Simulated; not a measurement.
Species: Th3+. Configuration: [Rn] 7s1 (not the ground configuration). All-electron calculation, Dirac Kohn-Sham, Wu-Cohen GGA, spin-unpolarised, spherical densities, point nucleus. Program: a radial shooting solver on a logarithmic mesh with Libxc functionals.

Unscreened Slater integrals over Kohn-Sham orbitals (cm^-1). Large and small components are both included. Empty in this configuration: 6d3/2.

integral          value
F0(7s1/2,7s1/2)   59786
F0(7s1/2,6p3/2)   70884
G1(7s1/2,6p3/2)  9235.9
F0(7s1/2,6p1/2)   72202
G1(7s1/2,6p1/2)  6309.2
F0(7s1/2,6s1/2)   73298
G0(7s1/2,6s1/2)  3930.2
F0(7s1/2,6d3/2)   66441
G2(7s1/2,6d3/2)   21956
F0(6p3/2,6p3/2)  104700
F2(6p3/2,6p3/2)   57616
F0(6p3/2,6p1/2)  110090
G2(6p3/2,6p1/2)   57645
F0(6p3/2,6s1/2)  114460
G1(6p3/2,6s1/2)   69036
F0(6p3/2,6d3/2)   88686
F2(6p3/2,6d3/2)   45031
G1(6p3/2,6d3/2)   51900
G3(6p3/2,6d3/2)   32842
F0(6p1/2,6p1/2)  116880
F0(6p1/2,6s1/2)  122530
G1(6p1/2,6s1/2)   84238
F0(6p1/2,6d3/2)   91400
G1(6p1/2,6d3/2)   42615
F0(6s1/2,6s1/2)  129410
F0(6s1/2,6d3/2)   93513
G2(6s1/2,6d3/2)   26192
F0(6d3/2,6d3/2)   79176
F2(6d3/2,6d3/2)   43023

Run time: the calculation behind this took 0.28 s of wall time on one thread (processor not recorded).
